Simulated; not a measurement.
`CO[SiH](N)N`. The species carries charge 0 and has multiplicity 1.

```tsv
atom	x (Å)	y (Å)	z (Å)
C1	-1.2802	-0.0547	1.6735
O2	-0.0361	-0.2592	1.0566
Si3	0.3514	0.2855	-0.4466
N4	2.0084	0.5598	-0.7065
N5	-0.1185	-0.9299	-1.5496
H6	-1.1390	-0.0353	2.7568
H7	-1.9793	-0.8653	1.4356
H8	-1.7386	0.8947	1.3689
H9	-0.3205	1.6102	-0.5857
H10	2.6464	-0.2168	-0.7708
H11	2.4571	1.3854	-0.3457
H12	-0.8923	-1.5399	-1.3484
H13	0.0411	-0.8344	-2.5381
```

Task: List the harmonic frequencies (cm⁻¹, unscaled) at PBE0-D4/def2-TZVP. (Best estimate.)

Result: the program gave: 26, 101, 179, 218, 252, 272, 328, 364, 406, 416, 719, 764, 796, 841, 894, 926, 962, 1152, 1184, 1221, 1481, 1492, 1503, 1574, 1578, 2175, 3004, 3062, 3103, 3608, 3621, 3706, 3718.

Task: Is this a minimum?

Result: Yes, all 33 modes are real.

Task: Give the ideal-gas thermochemistry at 298.15 K and 1 bar (rigid rotor, harmonic oscillator; point group C1, symmetry number 1).

Result: Zero-point energy 273.0 kJ/mol; H(298) − E = 297.6 kJ/mol; entropy 371.8 J/(mol·K), of which translation 165.3, rotation 110.9, vibration 95.6; G(298) − E = 186.7 kJ/mol. Modes under 100 cm⁻¹ are hindered rotations or soft bends, so the harmonic entropy is rough.

Task: And at 400, 500, 600, 800 and 1000 K?

Result: 
```json
{"T (K)": "400", "H − E (kJ/mol)": "311.7", "S (J/mol/K)": "412.4", "G − E (kJ/mol)": "146.8"}
{"T (K)": "500", "H − E (kJ/mol)": "327.8", "S (J/mol/K)": "448.1", "G − E (kJ/mol)": "103.7"}
{"T (K)": "600", "H − E (kJ/mol)": "345.6", "S (J/mol/K)": "480.6", "G − E (kJ/mol)": "57.3"}
{"T (K)": "800", "H − E (kJ/mol)": "385.4", "S (J/mol/K)": "537.7", "G − E (kJ/mol)": "-44.7"}
{"T (K)": "1000", "H − E (kJ/mol)": "429.5", "S (J/mol/K)": "586.8", "G − E (kJ/mol)": "-157.3"}
```

Wall times of runs on this molecule (13 atoms): PBE0-D4/def2-TZVP relaxation, 64 s; PBE0-D4/def2-TZVP vibrational analysis, 2 min. They ran on 4 threads of Intel Xeon 6975P-C. The hosts were shared, and the program was a development build.
